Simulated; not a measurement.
Reactions of H₉NOSi₃ (`N[SiH2]O[SiH2][SiH3]`).

Computed with an electronic-structure code on PBE0-D4/def2-TZVP structures; ΔE is electronic, products minus reactants. CCSD(T)/CBS is the MP2 limit (def2-TZVPP, def2-QZVPP) plus CCSD(T) − MP2 in def2-TZVPP, frozen cores. This one scheme is used for every species. DFT in def2-TZVPP. One conformer a species, not always the lowest.

| reaction | CCSD(T)/CBS(def2) (kJ/mol) |
| --- | --- |
| `N[SiH2]O[SiH2][SiH3]` + CH₄ → `C[SiH2]O[SiH2]N` + SiH₄ | -4 |
| `N[SiH2]O[SiH2][SiH3]` + `OB(Cl)Cl` → `[SiH3]OB(Cl)Cl` + `N[SiH2]O[SiH3]` | -90 |
| `N[SiH2]O[SiH2][SiH3]` → `N[SiH2]O[SiH3]` + `[SiH2]` | 234 |
| `N[SiH2]O[SiH2][SiH3]` + H₂S → `[SiH3][SiH2]O[SiH2]S` + NH₃ | ? |
| `N[SiH2]O[SiH2][SiH3]` + `C=CC` → `C=CC[SiH3]` + `N[SiH2]O[SiH3]` | 4 |
| `N[SiH2]O[SiH2][SiH3]` + `N=C[SiH3]` → `N=C([SiH3])[SiH2]N` + `O[SiH2][SiH3]` | 135 |
| `N[SiH2]O[SiH2][SiH3]` + `NCBCl` → `[SiH3]NCBCl` + `N[SiH2]O[SiH3]` | -38 |
| `N[SiH2]O[SiH2][SiH3]` + H–F → `F[SiH2]O[SiH2][SiH3]` + NH₃ | -83 |
| `N[SiH2]O[SiH2][SiH3]` + H₂ → `[SiH3]O[SiH2][SiH3]` + NH₃ | ? |
| `N[SiH2]O[SiH2][SiH3]` → `O[SiH2][SiH3]` + `N[SiH]` | ? |

Task: Fill in the missing values. (Estimate.)

Result: the program gave: `N[SiH2]O[SiH2][SiH3]` + H₂S → `[SiH3][SiH2]O[SiH2]S` + NH₃: -0.4 kJ/mol; `N[SiH2]O[SiH2][SiH3]` + H₂ → `[SiH3]O[SiH2][SiH3]` + NH₃: +51.1 kJ/mol; `N[SiH2]O[SiH2][SiH3]` → `O[SiH2][SiH3]` + `N[SiH]`: +287.8 kJ/mol.

Largest T1 diagnostic: 0.015, for `N[SiH]`.

Wall-clock times of runs on species here (2 to 14 atoms): PBE0-D4/def2-TZVPP single point (23 runs), 0.05 to 6 s each on 2 to 4 threads, plus one NVIDIA H100 GPU for one of the runs; PBE0-D4/def2-TZVP vibrational analysis (17 runs), 0.15 s to 3.1 min each on 2 to 4 threads. They ran on various AMD EPYC, Arm Neoverse and Intel Xeon processors (where recorded). Some hosts and some GPUs were shared, so the times are rough. The program was a development build.
